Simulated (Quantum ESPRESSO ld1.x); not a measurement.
Ra3.125+, 84.875 electrons, occupied as [Xe] 4f14 5d10 6s1.875 6p5 (fractional occupations, a model configuration). Calculated with ld1.x of Quantum ESPRESSO 7.5: Dirac Kohn-Sham, BLYP, spin-unpolarised, spherical densities, point nucleus; open shells are shared between the two j in proportion to 2j + 1.

Unscreened Slater integrals over Kohn-Sham orbitals (eV). Large and small components are both included.

F0(6p3/2,6p3/2): 11.923
F2(6p3/2,6p3/2): 6.5560
F0(6p3/2,6p1/2): 12.524
G2(6p3/2,6p1/2): 6.5895
F0(6p3/2,6s1/2): 13.079
G1(6p3/2,6s1/2): 7.8835
F0(6p3/2,5d5/2): 14.522
F2(6p3/2,5d5/2): 4.8166
G1(6p3/2,5d5/2): 1.4911
G3(6p3/2,5d5/2): 1.4076
F0(6p3/2,5d3/2): 14.585
F2(6p3/2,5d3/2): 4.6812
G1(6p3/2,5d3/2): 1.3463
G3(6p3/2,5d3/2): 1.3033
F0(6p1/2,6p1/2): 13.276
F0(6p1/2,6s1/2): 13.990
G1(6p1/2,6s1/2): 9.5744
F0(6p1/2,5d5/2): 15.916
G3(6p1/2,5d5/2): 2.1009
F0(6p1/2,5d3/2): 15.996
G1(6p1/2,5d3/2): 2.1823
F0(6s1/2,6s1/2): 14.877
F0(6s1/2,5d5/2): 17.435
G2(6s1/2,5d5/2): 3.3583
F0(6s1/2,5d3/2): 17.542
G2(6s1/2,5d3/2): 3.0504
F0(5d5/2,5d5/2): 24.307
F2(5d5/2,5d5/2): 12.874
F4(5d5/2,5d5/2): 8.7258
F0(5d5/2,5d3/2): 24.674
F2(5d5/2,5d3/2): 13.053
G2(5d5/2,5d3/2): 13.021
G4(5d5/2,5d3/2): 8.8300
F0(5d3/2,5d3/2): 25.064
F2(5d3/2,5d3/2): 13.269

Time and hardware: the calculation behind this took 0.73 s of wall time on one thread (processor not recorded).
